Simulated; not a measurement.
Results of a calculation; reference values are marked as such.
All-electron atom: the nobelium ion No+ in [Rn] 5f14 7s1.

Code: a radial shooting solver on a logarithmic mesh with Libxc functionals. Model: non-relativistic Kohn-Sham, r2SCAN, spin-polarised, spherical densities, point nucleus; open shells are filled with parallel spins first (spin-orbit coupling, left out, can overturn this in heavy ions); meta-GGA in the generalised Kohn-Sham scheme; relativity is left out, which matters for an element this heavy.

Energy parts (eV):
total: -892394.81
kinetic: 892232.71
electron-nucleus: -2117881.26
Hartree: 347330.61
exchange-correlation: -14076.87

Orbitals (lengths in bohr, moments of r in powers of bohr):
| orbital | occ. | eigenvalue (eV) | <r> | <1/r> |
|---|---|---|---|---|
| 1s up | 1 | -124575.7 | 0.01482 | 101.4 |
| 1s down | 1 | -124575.7 | 0.01482 | 101.4 |
| 2s up | 1 | -22094.11 | 0.06176 | 24.17 |
| 2s down | 1 | -22094.11 | 0.06176 | 24.17 |
| 2p up | 3 | -21443.95 | 0.05203 | 24.21 |
| 2p down | 3 | -21443.95 | 0.05203 | 24.21 |
| 3s up | 1 | -5765.316 | 0.1525 | 9.616 |
| 3s down | 1 | -5765.317 | 0.1525 | 9.616 |
| 3p up | 3 | -5440.615 | 0.1443 | 9.579 |
| 3p down | 3 | -5440.615 | 0.1443 | 9.579 |
| 3d up | 5 | -4834.515 | 0.1245 | 9.536 |
| 3d down | 5 | -4834.514 | 0.1245 | 9.536 |
| 4s up | 1 | -1535.676 | 0.3190 | 4.456 |
| 4s down | 1 | -1535.671 | 0.3190 | 4.456 |
| 4p up | 3 | -1379.468 | 0.3169 | 4.380 |
| 4p down | 3 | -1379.463 | 0.3169 | 4.380 |
| 4d up | 5 | -1087.221 | 0.3099 | 4.239 |
| 4d down | 5 | -1087.216 | 0.3099 | 4.239 |
| 4f up | 7 | -679.2145 | 0.2906 | 4.035 |
| 4f down | 7 | -679.2106 | 0.2906 | 4.035 |
| 5s up | 1 | -339.3864 | 0.6435 | 2.118 |
| 5s down | 1 | -339.3768 | 0.6435 | 2.118 |
| 5p up | 3 | -274.6812 | 0.6651 | 2.029 |
| 5p down | 3 | -274.6713 | 0.6650 | 2.029 |
| 5d up | 5 | -159.3899 | 0.7222 | 1.833 |
| 5d down | 5 | -159.3760 | 0.7222 | 1.834 |
| 5f up | 7 | -22.1439 | 0.9689 | 1.367 |
| 5f down | 7 | -22.1009 | 0.9675 | 1.368 |
| 6s up | 1 | -47.7146 | 1.487 | 0.8631 |
| 6s down | 1 | -47.7167 | 1.488 | 0.8620 |
| 6p up | 3 | -30.3139 | 1.683 | 0.7571 |
| 6p down | 3 | -30.3025 | 1.678 | 0.7582 |
| 7s up | 1 | -8.3554 | 4.142 | 0.2940 |

The highest occupied level is 7s up at -8.355 eV. The spin density at the nucleus is 11.28 e/bohr^3 (1s 0.04, 2s 0.02, 3s 0.02, 4s 0.00, 5s 0.02, 6s 0.39, 7s 10.79).

The run behind this took 0.3 s on one thread (processor not recorded).
